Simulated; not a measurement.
Values are calculated unless marked as measured or tabulated.
Correlation energies from several functionals, in hartree. Species: Og [Rn] 5f14 6d10 7s2 7p6; Ag [Kr] 4d10 5s1. Level of theory: non-relativistic Kohn-Sham, exchange-only PBE, spin-polarised, spherical densities, point nucleus (a radial shooting solver on a logarithmic mesh with Libxc functionals). Every spin shell is full or empty, so the densities are truly spherical. Functionals are evaluated on that one density, not self-consistently.

functional       Og       Ag
PW92        -12.883  -4.4384
PZ          -12.904  -4.4359
Wigner      -6.4035  -2.4902
PBE         -7.8542  -2.4693
PBEsol      -8.7193  -2.7970
P86         -8.7810  -2.7987
PW91        -8.3862  -2.6673
TPSS        -7.8486  -2.4703
revTPSS     -7.9033  -2.5013
SCAN        -7.9046  -2.4737
r2SCAN      -7.9088  -2.4877
B95         -9.8508  -2.9923
Tao-Mo      -7.7178  -2.3831

Run times: of two timed runs behind this, the shorter needed 0.17 s of wall time and the longer 0.26 s, on one thread (processor not recorded).
